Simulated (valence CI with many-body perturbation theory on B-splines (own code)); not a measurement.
# Energy levels of Cn⁴⁰⁺

Level of theory: valence CI with perturbative core correlation (CI+MBPT): four valence electrons over a frozen Dirac-Fock core [Xe] 4f14, radial functions for each j: 9 s, 9 p, 10 d, 8 f, 5 g, 3 h, 1 i, with the one-electron correlation potential Σ1 (screened to all orders), the two-electron term Σ2, the three-electron term Σ3, Breit, model QED; selected single and double excitations, second order for the rest (own B-spline code, finite nucleus).

No measured spectrum was set against this ion. As an estimate, large intervals hold to a few tenths of a per cent, small ones and those within an open d or f shell to about a per cent. The list stops below the first excitations out of the core. Only levels of the ground parity were solved; by the run's estimate the other parity begins above the list, which can be wrong where configurations are misplaced. The start configuration was taken from a lighter ion of the sequence.

Levels 1 to 31 of 31, with energies above the lowest level, (5d3/2^4) J=0. "Leading %" is the weight of the configuration and term that name the level; weights of strongly mixed levels are sums over their largest components and can fall short. In the jj column 3d3/2^4 stands for four electrons in 3d with j = 3/2. Lifetimes count E1, E2, E3, M1 and M2 decay at the calculated energies, and are blank where another channel may lead or the interval is too uncertain; long ones can be off by a factor of two.

| No. | Configuration | Term | J | E (cm⁻¹) | Leading % | Lifetime | Second component | Leading jj |
| --- | --- | --- | --- | --- | --- | --- | --- | --- |
| 1 | 5d4 | 3P | 0 | 0 | 61 |  | 23 % 5d4 5D | 5d3/2^4 (99 %) |
| 2 | 5d4 | 5D | 1 | 298640 | 54 | 1.61 μs | 46 % 5d4 3P | 5d3/2^3 5d5/2 (99 %) |
| 3 | 5d4 | 3F | 4 | 332890 | 27 |  | 26 % 5d4 1G | 5d3/2^3 5d5/2 (99 %) |
| 4 | 5d4 | 5D | 2 | 340500 | 24 | 291 μs | 21 % 5d4 1D | 5d3/2^3 5d5/2 (98 %) |
| 5 | 5d4 | 3F | 3 | 348110 | 32 |  | 20 % 5d4 3G | 5d3/2^3 5d5/2 (99 %) |
| 6 | 5d4 | 5D | 2 | 619420 | 60 | 978 ns | 14 % 5d4 3P | 5d3/2^2 5d5/2^2 (99 %) |
| 7 | 5d4 | 5D | 0 | 621080 | 68 | 744 ns | 24 % 5d4 1S | 5d3/2^2 5d5/2^2 (99 %) |
| 8 | 5d4 | 3H | 4 | 631150 | 40 | 1.61 μs | 32 % 5d4 5D | 5d3/2^2 5d5/2^2 (99 %) |
| 9 | 5d4 | 5D | 3 | 633930 | 48 | 1.61 μs | 27 % 5d4 3G | 5d3/2^2 5d5/2^2 (98 %) |
| 10 | 5d4 | 3H | 5 | 645960 | 65 | 3.32 μs | 34 % 5d4 3G | 5d3/2^2 5d5/2^2 (100 %) |
| 11 | 5d4 | 1I | 6 | 656250 | 56 | 1.61 ms | 44 % 5d4 3H | 5d3/2^2 5d5/2^2 (100 %) |
| 12 | 5d4 | 3D | 1 | 657320 | 46 | 1.80 μs | 38 % 5d4 3P | 5d3/2^2 5d5/2^2 (99 %) |
| 13 | 5d4 | 3F | 3 | 664210 | 45 | 2.60 μs | 24 % 5d4 3G | 5d3/2^2 5d5/2^2 (99 %) |
| 14 | 5d4 | 3G | 4 | 669380 | 50 | 8.03 μs | 41 % 5d4 1G | 5d3/2^2 5d5/2^2 (99 %) |
| 15 | 5d4 | 3F | 2 | 671830 | 34 | 5.25 μs | 29 % 5d4 3P | 5d3/2^2 5d5/2^2 (99 %) |
| 16 | 5d4 | 3F | 2 | 704200 | 54 | 1.59 μs | 27 % 5d4 3P | 5d3/2^2 5d5/2^2 (99 %) |
| 17 | 5d4 | 3F | 4 | 716670 | 64 | 5.78 μs | 31 % 5d4 1G | 5d3/2^2 5d5/2^2 (99 %) |
| 18 | 5d4 | 1D | 2 | 750000 | 52 | 26.8 μs | 23 % 5d4 3P | 5d3/2^2 5d5/2^2 (98 %) |
| 19 | 5d4 | 1S | 0 | 794570 | 57 | 6.56 μs | 42 % 5d4 3P | 5d3/2^2 5d5/2^2 (97 %) |
| 20 | 5d4 | 5D | 4 | 953650 | 43 | 821 ns | 23 % 5d4 3H | 5d3/2 5d5/2^3 (99 %) |
| 21 | 5d4 | 3F | 3 | 955430 | 38 | 739 ns | 37 % 5d4 5D | 5d3/2 5d5/2^3 (99 %) |
| 22 | 5d4 | 3D | 1 | 968270 | 42 | 616 ns | 30 % 5d4 3P | 5d3/2 5d5/2^3 (99 %) |
| 23 | 5d4 | 3G | 5 | 975400 | 65 | 1.46 μs | 34 % 5d4 3H | 5d3/2 5d5/2^3 (100 %) |
| 24 | 5d4 | 3H | 6 | 978360 | 56 | 1.78 μs | 44 % 5d4 1I | 5d3/2 5d5/2^3 (100 %) |
| 25 | 5d4 | 3F | 2 | 993440 | 45 | 975 ns | 35 % 5d4 3P | 5d3/2 5d5/2^3 (99 %) |
| 26 | 5d4 | 3D | 3 | 999270 | 36 | 1.27 μs | 28 % 5d4 1F | 5d3/2 5d5/2^3 (99 %) |
| 27 | 5d4 | 1S | 0 | 1016600 | 65 | 1.63 μs | 30 % 5d4 3P | 5d3/2 5d5/2^3 (96 %) |
| 28 | 5d4 | 3P | 1 | 1034000 | 85 | 1.08 μs | 11 % 5d4 3D | 5d3/2 5d5/2^3 (99 %) |
| 29 | 5d4 | 3F | 3 | 1036200 | 62 | 1.47 μs | 34 % 5d4 1F | 5d3/2 5d5/2^3 (100 %) |
| 30 | 5d4 | 1G | 4 | 1038900 | 60 | 1.46 μs | 25 % 5d4 3F | 5d3/2 5d5/2^3 (99 %) |
| 31 | 5d4 | 1D | 2 | 1045100 | 51 | 1.52 μs | 27 % 5d4 3P | 5d3/2 5d5/2^3 (97 %) |

The ionisation energy to 5d3 2D_3/2 of the next ion comes out as 1492.4 eV. All 31 levels together are meant to be complete up to 1062600 cm⁻¹.

Run time: the run behind this needed 2.5 min on one thread of Arm Neoverse V1. The host was shared with other jobs.
